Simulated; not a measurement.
Species: Pd I. Configuration: [Kr] 4d10. Calculated with a radial shooting solver on a logarithmic mesh with Libxc functionals: Dirac Kohn-Sham, AM05, spin-unpolarised, spherical densities, finite nucleus; Fermi nuclear charge, rms radius 4.5318 fm.

Spin-orbit splittings of the eigenvalues, e(l+1/2) - e(l-1/2), with zeta = 2 splitting/(2l+1) and mean radii in bohr:

shell  occ.  splitting (eV)  zeta (eV)  <r> j=l-1/2  <r> j=l+1/2
2p        6           159.1      106.1       0.1172       0.1222
3p        6           27.75      18.50       0.3715       0.3824
3d       10           5.539      2.215       0.3557       0.3592
4p        6           4.461      2.974        1.022        1.055
4d       10          0.4378     0.1751        1.567        1.603

Time and hardware: the run behind this needed 0.17 s on one thread (processor not recorded).
